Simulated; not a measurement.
Reactions of B₂H₄OS (`BB(O)S`).

Computed with an electronic-structure code on PBE0-D4/def2-TZVP structures; ΔE is electronic, products minus reactants. CCSD(T)/CBS adds triple-zeta CCSD(T) − MP2 to the extrapolated MP2 energy (def2 sets, frozen cores). This one scheme is used for every species. DFT in def2-TZVPP. Each species was taken in one conformer, which may not be the lowest.

```csv
reaction,CCSD/CBS(def2) (kJ/mol),ωB97M-V (kJ/mol),HF/CBS(def2) (kJ/mol),ωB97X-V (kJ/mol)
`BB(O)S` + `BN[SiH2][SiH3]` → `BNB` + `OB(S)[SiH2][SiH3]`,-81,-85,-75,-83
`BB(O)S` + `O=C=CS` → `BC=C=O` + `OB(S)S`,-223,-226,-222,-221
`BB(O)S` + `COCOC` → `COB(O)S` + `BCOC`,-188,-189,-193,-182
`BB(O)S` + `COCOC=O` → `O=COB(O)S` + `BCOC`,-182,-184,-184,-176
`BB(O)S` + `OCF` → `BOCF` + `OBS`,-161,-164,-171,-160
`BB(O)S` + `O=CO` → `O=COB(O)S` + BH₃,-123,-124,-138,-122
`BB(O)S` + `N[SiH2]CO` → `BN[SiH2]CO` + `OBS`,-160,-162,-167,-158
```

Give the CCSD(T)/CBS values in the same order. (Estimate.)

The calculation gave: -84, -226, -185, -181, -161, -123, -160 kJ/mol.

Largest T1 diagnostic: 0.017, for `BC=C=O`.

Wall times of runs on species here: PBE0-D4/def2-TZVP vibrational analysis (15 runs), 3.5 s to 3.2 min each. They ran on 2 to 4 threads of various AMD EPYC and Arm Neoverse processors (where recorded). Some shared hosts; development build.
